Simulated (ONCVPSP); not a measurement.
# Plane-wave convergence, ONCV potential for Md (Z = 101)

```json
{"Element": "Md", "Generator": "ONCVPSP 4.0.1", "Type": "optimised norm-conserving Vanderbilt (ONCV)", "Functional": "PBE", "Relativity": "scalar-relativistic", "Frozen core": "[Xe] 4f14 5d10 5f12", "Valence charge": "11", "Reference configuration": "6s2 6p6 6d1.5 7s1.5", "Partial waves": "6s+7s: rc 1.85 bohr, ncon 4, nbas 7, qcut 6.1 1/bohr, 2 projectors; 6p: rc 2.45 bohr, ncon 3, nbas 6, qcut 5.1 1/bohr, 2 projectors, debl 3.6 Ha; 6d: rc 2.80 bohr, ncon 4, nbas 7, qcut 3.5 1/bohr, 3 projectors, debl 3 Ha", "Local potential": "polynomial inside 1.55 bohr (lpopt 5, dvloc0 -1 Ha)", "Core correction": "Teter function, fcfact 1.75, rcfact 1.8"}
```

Question: For each optimised wave give the share of its norm inside rc, the residual kinetic energy above qcut (Ha) and the cutoffs (Ha) for errors of 10, 1, 0.1 and 0.01 mHa per electron.

Answer:

```json
{"wave": "6s", "norm inside rc": "0.935", "residual KE": "4.9e-05", "10 mHa": "11.9", "1 mHa": "15.2", "0.1 mHa": "17.6", "0.01 mHa": "35.0"}
{"wave": "7s", "norm inside rc": "0.050", "residual KE": "3.6e-05", "10 mHa": "9.5", "1 mHa": "13.9", "0.1 mHa": "17.1", "0.01 mHa": "26.6"}
{"wave": "6p", "norm inside rc": "0.937", "residual KE": "5.3e-07", "10 mHa": "5.5", "1 mHa": "7.2", "0.1 mHa": "8.6", "0.01 mHa": "9.8"}
{"wave": "p projector 2", "norm inside rc": "0.157", "residual KE": "3.3e-05", "10 mHa": "5.7", "1 mHa": "6.7", "0.1 mHa": "7.7", "0.01 mHa": "25.9"}
{"wave": "6d", "norm inside rc": "0.463", "residual KE": "8.3e-04", "10 mHa": "4.3", "1 mHa": "6.0", "0.1 mHa": "16.6", "0.01 mHa": "21.7"}
{"wave": "d projector 2", "norm inside rc": "0.201", "residual KE": "2.2e-02", "10 mHa": "6.7", "1 mHa": "12.9", "0.1 mHa": "24.7", "0.01 mHa": "28.8"}
{"wave": "d projector 3", "norm inside rc": "0.124", "residual KE": "1.0e+00", "10 mHa": "9.4", "1 mHa": "12.5", "0.1 mHa": "29.6", "0.01 mHa": "38.5"}
```

The occupied waves need 15 Ha and 18 Ha for 1 and 0.1 mHa. Note: no bound ghost flagged; GHOST(+) flagged for s at 103.1 eV, p at 148.2 eV. 1 of 4 tests not solved or not reliable.

Time and hardware: the ONCVPSP run behind this needed 8.3 s of wall time on one thread (processor not recorded).
